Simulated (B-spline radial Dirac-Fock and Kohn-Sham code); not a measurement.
Model: independent-particle rates on relativistic LDA orbitals of the hole state (multipoles up to L = 3, Coulomb Auger matrix elements, transition energies from Dirac-Fock). Program: an atomic code on a B-spline grid. Free neutral atoms.

Q: Order these holes by fluorescence yield, smallest first.
A. Fm M4 (3d3/2)
B. At M5 (3d5/2)
C. La M5 (3d5/2)
D. Nd M5 (3d5/2)
E. Te M5 (3d5/2)

A: E (0.000320), C (0.000496), D (0.00303), B (0.0330), A (0.0661).

Values without a named source are computed, but for edge energies of neutral atoms, which are taken from tables.
